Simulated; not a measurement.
`CC[SiH2]CS` + `[ZnH2]` → `S[CH2][ZnH]` + `CC[SiH3]`  (formal exchange of groups at a C–Si bond)

Gas-phase electronic energies from the program, PBE0-D4/def2-TZVP geometries. CCSD(T)/CBS adds triple-zeta CCSD(T) − MP2 to the extrapolated MP2 energy (def2 sets, frozen cores). DFT in def2-TZVPP. B3LYP here is the variant with VWN-RPA as its local correlation; programs differ in this. Scalar relativity is left out up to krypton. Each species was taken in one conformer, which may not be the lowest.

| level | ΔE (kcal/mol) |
| --- | --- |
| B3LYP-D4 | 4.0 |
| PBE | 1.5 |

Task: What does CCSD(T)/CBS give? (Estimate.)

Result: The calculation gave: +2.9 kcal/mol. The listed levels differ from it by 1.1, -1.4 kcal/mol.

Largest T1 diagnostic among the species: 0.016.

From PBE to PBE0 (25 % exact exchange), in def2-TZVPP and without D4, ΔE moves by +0.9 kcal/mol. The D4 term adds +2.6 kcal/mol with B3LYP and +1.6 kcal/mol with PBE0; it sums over pairs of atoms, weighted by their polarisabilities, and B3LYP, whose exchange is more repulsive, gets the larger term.

Wall times of runs on species here: PBE0-D4/def2-TZVP vibrational analysis (3 runs), 9 s to 1.9 min each. They ran on 2 threads of Arm Neoverse V1 (where recorded). Some shared hosts; development build.
